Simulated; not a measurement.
The numbers below are computed, except where a source is named.
Coherent X-ray form factor from a spherical all-electron density. Level of theory: Dirac Kohn-Sham, PBE, spin-unpolarised, spherical densities, point nucleus (a radial shooting solver on a logarithmic mesh with Libxc functionals).

sin(theta)/lambda (1/angstrom),f0 (electrons)
0.05,83.106
0.1,80.635
0.15,77.101
0.2,73.084
0.25,69.023
0.3,65.160
0.4,58.269
0.5,52.367
0.6,47.268
0.8,39.091
1,32.896
1.25,26.823
1.5,22.136
2,16.397

The species is in the configuration that NIST lists as its ground one. Which atom or ion scatters so?

Answer. The francium ion Fr3+, [Hg] 6p4. Extrapolating in s^2 from the first two rows gives f0(0) = 83.9, near the electron count 84; among species with that count, the fall with angle is slower the higher Z, and the table is that of Z = 87; from so few rows the species is fixed only to a neighbour or two.

Cost: the run behind this took 0.18 s on one thread (processor not recorded).
